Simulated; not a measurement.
The program was given this input:
Input:
```yaml
crystal:
  periodic: [false, false, false]
  atoms:
    - {symbol: C, position_ang: [-0.00000000, -0.00000000, -0.50846059]}
    - {symbol: O, position_ang: [0.00000000, 0.00000000, 0.58213056]}
    - {symbol: H, position_ang: [-0.00000000, -0.00000000, -1.60628100]}
basis:
  gaussian:
    orbitals: def2-TZVP
hamiltonian:
  xc: revpbe
total_charge: 1
accuracy: high
```

### Question
Predict the total energy from REVPBE/def2-TZVP.

### Answer
-113.5685 Eh

### Question
Estimate the number of basis functions that REVPBE/def2-TZVP returns for this input.

### Answer
68
